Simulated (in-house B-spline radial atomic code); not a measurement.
**Ionising the lawrencium ion Lr⁵⁺ with different functionals**

Computed with a radial B-spline atomic code at the basis-set limit: scalar-relativistic (spin-free X2C) Hamiltonian, Fermi nucleus of rms radius 5.94651 fm, spin-polarised at highest spin, spherical fractional occupations for the functionals, the average over the highest-spin determinants for Hartree-Fock. The ionisation energy is the difference of two self-consistent energies, [Rn] 5f12 → [Rn] 5f11, without Breit or QED terms; ε is the level of the shell that loses the electron (its least bound occupied spin orbital). There is no spin-orbit coupling in this Hamiltonian.

Hybrids are left out here: with spherical fractional occupations of an open shell their exact exchange keeps a self-interaction that integer-occupation calculations don't have.

```csv
method,rung,ΔSCF (eV),-ε(5f) (eV)
Hartree-Fock,Hartree-Fock,79.58,82.73
LDA VWN5,LDA,?,?
LDA PW92,LDA,82.96,73.26
LDA exchange-only,LDA,80.89,71.25
PBE,GGA,82.64,72.96
PBEsol,GGA,82.69,73.00
BLYP,GGA,82.35,72.68
RPBE,GGA,82.59,72.90
PW91,GGA,82.73,73.05
BP86,GGA,82.75,73.06
AM05,GGA,82.74,73.05
OLYP,GGA,83.19,73.48
TPSS,meta-GGA,82.50,72.83
SCAN,meta-GGA,82.64,73.01
r2SCAN,meta-GGA,?,?
M06-L,meta-GGA,82.51,72.88
revTPSS,meta-GGA,82.53,72.85
```

What does r2SCAN give?

ΔSCF 82.61 eV, and -ε(5f) = 72.99 eV.

What does LDA VWN5 give?

ΔSCF 82.97 eV, and -ε(5f) = 73.27 eV.

How do they compare with the NIST value?

NIST lists 80 eV ± 2 (tabulated theory, ground level to ground level). Errors run from -0.42 to +3.19 eV; all lie within about twice that uncertainty, so the table can't rank the methods. Hartree-Fock also lacks correlation.

Run times: 17 timed runs behind this took 0.43 to 6.1 s of wall time each (median 0.52 s), on one thread (processor not recorded).
